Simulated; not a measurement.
Values are calculated unless marked as measured or tabulated.
Species: Pa19+. Configuration: [Xe] 4f14 5d4.

Code: a radial shooting solver on a logarithmic mesh with Libxc functionals. Model: non-relativistic Kohn-Sham, PBE, spin-polarised, spherical densities, point nucleus; open shells are filled with parallel spins first (spin-orbit coupling, left out, can overturn this in heavy ions); relativity is left out, which matters for an element this heavy.

Energy parts (eV):
total: -677281.85
kinetic: 677163.23
electron-nucleus: -1578258.75
Hartree: 235038.14
exchange-correlation: -11224.47

Orbitals (lengths in bohr, moments of r in powers of bohr; r(90%) holds 90 % of the orbital's charge):
orbital  occ.  eigenvalue (eV)       <r^4>  r(90%)
1s up       1        -98591.51   3.426e-07  0.0295
1s down     1        -98591.49   3.426e-07  0.0295
2s up       1        -17381.96  0.00005371   0.107
2s down     1        -17380.81  0.00005371   0.107
2p up       3        -16822.99  0.00003331  0.0946
2p down     3        -16822.10  0.00003331  0.0946
3s up       1        -4650.549    0.001732   0.252
3s down     1        -4650.038    0.001732   0.252
3p up       3        -4378.196    0.001504   0.244
3p down     3        -4377.699    0.001504   0.244
3d up       5        -3870.087   0.0009624   0.219
3d down     5        -3869.312   0.0009623   0.219
4s up       1        -1446.916     0.03346   0.526
4s down     1        -1446.131     0.03337   0.526
4p up       3        -1321.720     0.03443   0.531
4p down     3        -1320.856     0.03433   0.531
4d up       5        -1088.725     0.03582   0.539
4d down     5        -1087.657     0.03566   0.538
4f up       7        -766.6991     0.03638   0.543
4f down     7        -765.5606     0.03601   0.541
5s up       1        -588.4018      0.4917    1.03
5s down     1        -582.6379      0.4911    1.03
5p up       3        -537.7217      0.5629    1.06
5p down     3        -531.8924      0.5636    1.06
5d up       4        -447.2443      0.7545    1.15
5d down     0        -441.4110      0.7608    1.15

The highest occupied level is 5d up at -447.24 eV. Summed over all electrons, <r^2> = 13.29 bohr^2, which gives a Langevin (diamagnetic) susceptibility term of -10.5 x 10^-6 cm^3/mol. Spin moment in Bohr magnetons: 4. For comparison, the ionisation energy in NIST's Atomic Spectra Database is 460 eV (theoretical). In exact Kohn-Sham theory the highest level is minus the ionisation energy, but local and semilocal functionals leave it too shallow, through self-interaction and a potential that decays too fast; potentials with the right tail come closer. The spin density at the nucleus is -5.026 e/bohr^3 (1s -0.229, 2s -1.014, 3s -1.063, 4s 0.515, 5s -3.235).

Run time: the calculation behind this took 0.23 s of wall time on one thread (processor not recorded).
